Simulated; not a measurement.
`BO[SiH2]C` + `[NH2][ZnH]` → `C[SiH2][NH][ZnH]` + `BO` at 500 K and 1 bar (ligand exchange at the Si–O bond).

Program: an electronic-structure code. Geometries: PBE0-D4/def2-TZVP. ΔE: electronic, gas phase. CCSD(T)/CBS is the MP2 limit (def2-TZVPP, def2-QZVPP) plus CCSD(T) − MP2 in def2-TZVPP, frozen cores. This one scheme is used for every species. Scalar relativity is left out up to krypton. One conformer a species, not always the lowest.

```json
{"species": "`BO[SiH2]C`", "CCSD(T)/CBS energy (Eh)": "-431.39483", "H − E (kJ/mol)": "253.9", "S (J/(mol·K))": "393.2"}
{"species": "`[NH2][ZnH]`", "CCSD(T)/CBS energy (Eh)": "-1834.88092", "H − E (kJ/mol)": "106.3", "S (J/(mol·K))": "294.3"}
{"species": "`C[SiH2][NH][ZnH]`", "CCSD(T)/CBS energy (Eh)": "-2164.46335", "H − E (kJ/mol)": "247.7", "S (J/(mol·K))": "425.8"}
{"species": "`BO`", "CCSD(T)/CBS energy (Eh)": "-101.80414", "H − E (kJ/mol)": "113.6", "S (J/(mol·K))": "256.0"}
```

H − E and S are ideal-gas, rigid-rotor, harmonic terms from PBE0-D4/def2-TZVP, for one conformer and one mirror image of each species. 1 Eh = 2625.50 kJ/mol, R = 8.31446 J/(mol·K).

Task: By hand: ΔE, ΔH, ΔS and ΔG.

Result: ΔE = (-2164.46335) + (-101.80414) − (-431.39483) − (-1834.88092) = 0.00826 Eh = 21.7 kJ/mol. Δ(H − E) = 247.7 + 113.6 − 253.9 − 106.3 = 1.1, so ΔH = 22.8 kJ/mol. ΔS = 425.8 + 256.0 − 393.2 − 294.3 = -5.7 J/(mol·K). ΔG = 22.8 − 500 × (-5.7)/1000 = 25.7 kJ/mol.

Task: By hand: the equilibrium constant, and the temperature at which ΔG would vanish if ΔH and ΔS stayed fixed.

Result: log₁₀ K = −ΔG/(RT ln 10) = -2.7. ΔH and −TΔS have one sign here, so there is no such temperature. One of them is within its doubt of zero, so this could turn.

The number of gas molecules stays the same, so ΔS is small and ΔH decides. A doubt of 5 kJ/mol in ΔE shifts log₁₀ K by 0.5 here. Other conformers and mirror images would add mixing entropy, several J/(mol·K) or more a flexible species. Modes under 60 cm⁻¹, often nearly free rotors, make the harmonic entropy too high. These are equilibria of isolated gas molecules and say nothing of rates. Largest T1 diagnostic: 0.016 (customary marks: 0.02 for closed shells, 0.045 for open ones).

Wall times of runs on species here (5 to 11 atoms): PBE0-D4/def2-TZVPP single point (4 runs), 0.65 to 2.9 s each on 2 to 4 threads; MP2/def2-QZVPP single point, 8.5 s on 2 threads; PBE0-D4/def2-TZVP relaxation (4 runs), 3.9 to 52 s each on 2 to 4 threads; CCSD(T)/def2-QZVPP single point, 37 s on 2 threads; PBE0-D4/def2-TZVP vibrational analysis (4 runs), 13 s to 2.6 min each on 2 to 4 threads; CCSD(T)/def2-TZVPP single point (2 runs), 2.5 to 98 s each on 2 threads. They ran on AMD EPYC 9R45 or Intel Xeon Platinum 8488C (where recorded). Some hosts were shared with other jobs. The program was a development build.
